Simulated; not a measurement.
The gradient vanishes at this geometry of Al(Me)H.

```xyz
6

Al    -0.1509    -1.3128    -0.5061
C      0.4125     0.4476     0.1988
H     -0.0664     0.6146     1.1787
H      0.0494     1.2407    -0.4767
H      1.4972     0.5634     0.3186
H     -1.7418    -1.5536    -0.7134
```
Charge 0, spin multiplicity 2.

**Question.** Minimum or saddle, according to PBE-D3(BJ)/def2-TZVP, unrestricted?

**Answer.** Minimum. Vibrational wavenumbers (cm⁻¹): 112, 439, 510, 597, 732, 1146, 1381, 1395, 1749, 2949, 3020, 3065. The finite-difference Hessian keeps the D3 coordination weights fixed. At this point <S²> = 0.75.
